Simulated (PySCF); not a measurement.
Ligand exchange on a metal centre used in film growth or etching (W NH2-CH3). Isolated molecules, 0 K electronic values unless said otherwise. One relaxed conformer stands for each flexible species; it need not be the lowest.

All values below come from TPSSh-D3(BJ)/def2-TZVP // r2SCAN-D4/def2-SVP run with PySCF 2.14.0. All candidates: neutral, multiplicity 1. 

```json
{
 "HOMO–LUMO gap": "4.02 eV",
 "LUMO": "-2.12 eV",
 "HOMO": "-6.13 eV"
}
```

Task: Which member has these values?
(A) [W(NH2)3(CH3)3]
(B) [W(NH2)4(CH3)2]
(C) [W(NH2)(CH3)5]
(D) [W(NH2)2(CH3)4]

Result: D, [W(NH2)2(CH3)4]. The others give [W(NH2)4(CH3)2]: 3.77 eV, -1.88 eV, -5.65 eV; [W(NH2)3(CH3)3]: 3.70 eV, -2.37 eV, -6.07 eV; [W(NH2)(CH3)5]: 3.42 eV, -2.72 eV, -6.14 eV
